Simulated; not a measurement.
Reactions of CH6BFOSi, SMILES `BC[SiH](O)F`.

Program: an electronic-structure code. Geometries: PBE0-D4/def2-TZVP. ΔE: electronic, gas phase. CCSD(T)/CBS is the MP2 limit (def2-TZVPP, def2-QZVPP) plus CCSD(T) − MP2 in def2-TZVPP, frozen cores. This one scheme is used for every species. DFT in def2-TZVPP. Elements past krypton have def2 core potentials. For Te outer-core shells are correlated without core-valence functions, which leaves a few kJ/mol of doubt a bond. Each species was taken in one conformer, which may not be the lowest.

```csv
reaction,CCSD(T)/CBS(def2) (kJ/mol)
`BC[SiH](O)F` + `O[SiH2]O` → `O[SiH](O)C[SiH](O)F` + BH₃,-15
`BC[SiH](O)F` + `C=CCN` → `BNCC=C` + `C[SiH](O)F`,-146
`BC[SiH](O)F` + `[CH3][AlH2]` → `B[CH2][AlH][CH3]` + `O[SiH2]F`,-19
`BC[SiH](O)F` + `C[Te]C(C)=S` → `C[Te][SiH](O)F` + `BCC(C)=S`,-5
`BC[SiH](O)F` + H₂S → `O[SiH](F)S` + `BC`,-42
`BC[SiH](O)F` + `NC(O)=S` → `N[SiH](O)F` + `BCC(O)=S`,?
`BC[SiH](O)F` + `[AlH2][O][SiH3]` → `[BH2][AlH][O][SiH3]` + `C[SiH](O)F`,?
```

Q: Fill in the missing values. (An estimate is asked.)

A: The calculation gave: `BC[SiH](O)F` + `NC(O)=S` → `N[SiH](O)F` + `BCC(O)=S`: +1.7 kJ/mol; `BC[SiH](O)F` + `[AlH2][O][SiH3]` → `[BH2][AlH][O][SiH3]` + `C[SiH](O)F`: +48.7 kJ/mol.

Largest T1 diagnostic: 0.016, for `BCC(O)=S`.

Wall-clock times of runs on species here: PBE0-D4/def2-TZVP vibrational analysis (17 runs), 2.9 s to 3.7 min each. They ran on 2 to 4 threads of various AMD EPYC, Arm Neoverse and Intel Xeon processors (where recorded). Some shared hosts; development build.
